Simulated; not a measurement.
The numbers below are computed, except where a source is named.
Species: the iron ion Fe22+. Configuration: 1s1 2s2 3d1 (not the ground configuration).

Level of theory: scalar-relativistic Kohn-Sham, r2SCAN, spin-polarised, spherical densities, finite nucleus; open shells are filled with parallel spins first; meta-GGA in the generalised Kohn-Sham scheme; Fermi nuclear charge, rms radius 3.7377 fm (a radial shooting solver on a logarithmic mesh with Libxc functionals).

Energy parts (eV):
part                      energy
total                 -14360.282
kinetic                14588.754
electron-nucleus      -29528.798
Hartree                  955.489
exchange-correlation    -375.728

Orbitals (lengths in bohr, moments of r in powers of bohr; r(90%) holds 90 % of the orbital's charge):
| orbital | occ. | eigenvalue (eV) | r(90%) | <r> |
|---|---|---|---|---|
| 1s up | 1 | -8778.956 | 0.102 | 0.05715 |
| 1s down | 0 | -8444.864 | 0.103 | 0.05730 |
| 2s up | 1 | -1991.867 | 0.361 | 0.2366 |
| 2s down | 1 | -1975.948 | 0.362 | 0.2372 |
| 2p up | 0 | -1932.282 | 0.323 | 0.2012 |
| 2p down | 0 | -1871.467 | 0.333 | 0.2084 |
| 3s up | 0 | -830.0918 | 0.796 | 0.5521 |
| 3s down | 0 | -793.2054 | 0.793 | 0.5455 |
| 3d up | 1 | -789.9028 | 0.673 | 0.4450 |
| 3d down | 0 | -764.8873 | 0.654 | 0.4333 |
| 4d up | 0 | -433.6553 | 1.31 | 0.9050 |
| 4f up | 0 | -427.2930 | 1.14 | 0.7851 |

The highest occupied level is 3d up at -789.90 eV. The configuration is held as typed, so some empty levels lie below it. The electron density at the nucleus is 8779 e/bohr^3 (large components only). The spin density at the nucleus is 7105 e/bohr^3 (1s 7111, 2s -6). Spin moment in Bohr magnetons: 2. Summed over all electrons, <r^2> = 0.3627 bohr^2, which gives a Langevin (diamagnetic) susceptibility term of -0.287 x 10^-6 cm^3/mol.

The run behind this took 0.11 s of wall time on one thread (processor not recorded).
